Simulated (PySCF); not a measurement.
NICS in rings of unrelated molecules.

Definitions: NICS(0) = −σiso at the ring centroid; NICS(1) = −σiso and NICS(1)zz = −σzz at ±1 Å along the ring normal z. Level: GIAO PBE0/pcSseg-1 (PySCF, non-relativistic, gas phase) on the GFN2-xTB geometries, one conformer each. Atom numbers follow the mapped SMILES.

Question: Order these rings by mean NICS(1)zz, lowest (most negative) first (ppm).
A. ring C2–C3–C4–O5–Si6 in `[CH2:1]=[C:2]1[CH:3]=[CH:4][O:5][Si@@H:6]1[N:7]([SiH3:8])[SiH3:9]`
B. ring C3–C4–C5–C6–C7–C9 in `[NH2:1][CH2:2][c:3]1[cH:4][cH:5][cH:6][c:7]([NH2:8])[cH:9]1`
C. ring C3–C4–C5 in `[Cl:1][CH2:2][CH:3]1[CH2:4][CH2:5]1`
D. ring C2–C3–C4–S9–C10 in `[CH3:1][c:2]1[cH:3][c:4]([S:5](=[O:6])(=[O:7])[Cl:8])[s:9][c:10]1[Cl:11]`
E. ring C2–O3–C4–C5 in `[F:1][C@@H:2]1[O:3][CH2:4][C@H:5]1[CH2:6][C:7]([F:8])([F:9])[F:10]`
F. ring C2–C3–C4–C5–C6–C7 in `[CH3:1][c:2]1[cH:3][cH:4][cH:5][cH:6][c:7]1[NH:8][NH2:9]`
G. ring Si2–N3–C4–C5–C6 in `[CH3:1][Si@@H:2]1[NH:3][CH2:4][CH2:5][C@H:6]1[C:7](=[O:8])[OH:9]`

Answer: F (-25.7), B (-24.4), C (-22.3), D (-20.8), G (-3.0), A (-1.2), E (3.9).

| SMILES | ring | NICS(0) | NICS(1) | NICS(1)zz | HOMA | rms pucker (Å) | ring atoms with four or more neighbours |
| --- | --- | --- | --- | --- | --- | --- | --- |
| Cc1ccccc1NN | 6-membered carbocycle; formal bonds all aromatic | -8.6 | -10.6 | -25.7 | 0.98 | 0.00 | 0 |
| NCc1cccc(N)c1 | 6-membered carbocycle; formal bonds all aromatic | -8.3 | -10.1 | -24.4 | 0.99 | 0.00 | 0 |
| ClCC1CC1 | 3-membered carbocycle; formal bonds all single | -43.5 | -8.6 | -22.3 | – | 0.00 | 3 |
| Cc1cc(S(=O)(=O)Cl)sc1Cl | 5-membered ring with S; formal bonds all aromatic | -12.4 | -10.3 | -20.8 | 0.81 | 0.00 | 0 |
| C[Si@@H]1NCC[C@H]1C(=O)O | 5-membered ring with N and Si; formal bonds all single | -6.3 | -3.1 | -3.0 | – | 0.17 | 4 |
| C=C1C=CO[Si@@H]1N([SiH3])[SiH3] | 5-membered ring with O and Si; formal bonds 1 double, 4 single | -1.0 | -2.0 | -1.2 | – | 0.01 | 1 |
| F[C@@H]1OC[C@H]1CC(F)(F)F | 4-membered ring with O; formal bonds all single | -0.1 | 0.6 | 3.9 | – | 0.01 | 3 |

NICS(0) gives another order. The isotropic NICS(1) gives another order. HOMA uses Krygowski's 1993 parameters; it is left out where a ring has a four-coordinate atom, a triple bond, no multiple bond or a kind of bond without parameters. NICS(1) and NICS(1)zz are means over the two faces.

Time and hardware: 7 timed runs behind this (PBE0/pcSseg-1 NMR shielding; inputs of 12 to 20 atoms) took 10 s to 1.7 min of wall time each (median 53 s), on one thread of various Arm Neoverse and Intel Xeon processors (where recorded). Some hosts were shared with other jobs.
